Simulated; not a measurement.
Results of a calculation; reference values are marked as such.
Mc0.375+, 114.625 electrons, occupied as [He] 2s2 2p5.625 3s2 3p6 3d10 4s2 4p6 4d10 4f14 5s2 5p6 5d10 5f14 6s2 6p6 6d10 7s2 7p3 (fractional occupations, a model configuration). Level of theory: Dirac Kohn-Sham, PBE, spin-unpolarised, spherical densities, finite nucleus; open shells are shared between the two j in proportion to 2j + 1; Fermi nuclear charge, rms radius 6.1 fm (estimated from 0.836 A^(1/3) + 0.57 fm) (a radial shooting solver on a logarithmic mesh with Libxc functionals).

Radial electron density D(r) = 4 pi r^2 rho(r):

```
   r/bohr * D(r) (the largest magnitude, 240, reaches the edge; | marks zero)
 0.001583 |                             *
 0.001858 |                                 *
  0.00218 |                                    *
 0.002559 |                                        *
 0.003027 |                                           *
 0.003552 |                                              *
 0.004168 |                                                *
 0.004892 |                                                 *
  0.00574 |                                                *
 0.006736 |                                               *
 0.007905 |                                             *
 0.009277 |                                          *
  0.01097 |                                        *
  0.01288 |                                       *
  0.01511 |                                        *
  0.01774 |                                          *
  0.02081 |                                              *
  0.02442 |                                                 *
  0.02866 |                                                   *
  0.03363 |                                                  *
  0.03979 |                                               *
  0.04669 |                                           *
  0.05479 |                                           *
   0.0643 |                                               *
  0.07546 |                                                    *
  0.08855 |                                                      *
   0.1039 |                                                  *
   0.1219 |                                          *
   0.1442 |                                      *
   0.1693 |                                        *
   0.1986 |                                           *
   0.2331 |                                       *
   0.2736 |                              *
    0.321 |                     *
   0.3767 |                 *
   0.4421 |                  *
    0.523 |                 *
   0.6137 |              *
   0.7202 |          *
   0.8452 |       *
   0.9918 |     *
    1.164 |    *
    1.366 |  *
    1.603 | *
    1.896 | *
    2.225 |*
    2.611 |*
    3.064 *
    3.596 *
     4.22 *
    4.952 *
    5.811 *
    6.874 *
    8.067 *
    9.467 *
    11.11 *
```

D(r) has 5 maxima, at r = 0.00509, 0.0291, 0.0858, 0.200, 0.460 bohr, and minima at 0.0131, 0.0506, 0.147, 0.389 bohr, inside which lie 2.31, 10.03, 29.91, 63.10 electrons.

The run behind this took 0.2 s of wall time on one thread (processor not recorded).
